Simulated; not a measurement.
**Ligand exchange: CH7ClSi2 + C4H11BO → CH8OSi2 + C4H10BCl**

Species: CH7ClSi2 `C[SiH2][SiH2]Cl`, singlet; C4H11BO `CCB(O)CC`, singlet; CH8OSi2 `C[SiH2][SiH2]O`, singlet; C4H10BCl (chlorodiethylborane) `CCB(Cl)CC`, singlet. The partners trade Cl for OH: Si–Cl and B–OH bonds give way to Si–OH and B–Cl.

Shapes, held fixed at every level: PBE0-D4/def2-TZVP. Flexible molecules stand in one conformer, not always the lowest. Programs: an electronic-structure code. Electronic energies: no zero-point or thermal term.

| level | kind | ΔE (kJ/mol) | core time (sum over the molecules) |
| --- | --- | --- | --- |
| PBE-D4/def2-TZVPP | GGA | +47.7 | 51 s |
| r2SCAN-D4/def2-TZVPP | meta-GGA | +44.4 | 88 s |
| B3LYP-D4/def2-TZVPP | global hybrid | +47.2 | 1.7 min |
| wB97M-V/def2-TZVPP | range-separated hybrid | +47.3 | 3.7 min |
| wB97X-V/def2-TZVPP | range-separated hybrid | +46.4 | 2.4 min |
| B2PLYP/def2-TZVPP | double hybrid | +45.7 | 1.9 min |
| MP2/def2-TZVPP | perturbation theory | +42.8 | – |

MP2/def2-TZVPP gives ΔE = +42.8 kJ/mol; the levels span +42.8 to +47.7. The median of the levels is +46.4. No measured value is set beside it here. Core time is wall time times threads, on shared x86 and Arm servers, and rough.

Run times: 29 timed runs behind this (inputs of 11 to 17 atoms) took 2.2 s to 7.4 min of wall time each (median 8 s), on 4 to 8 threads of various AMD EPYC, Arm Neoverse and Intel Xeon processors. The hosts were shared with other jobs. The program was a development build.
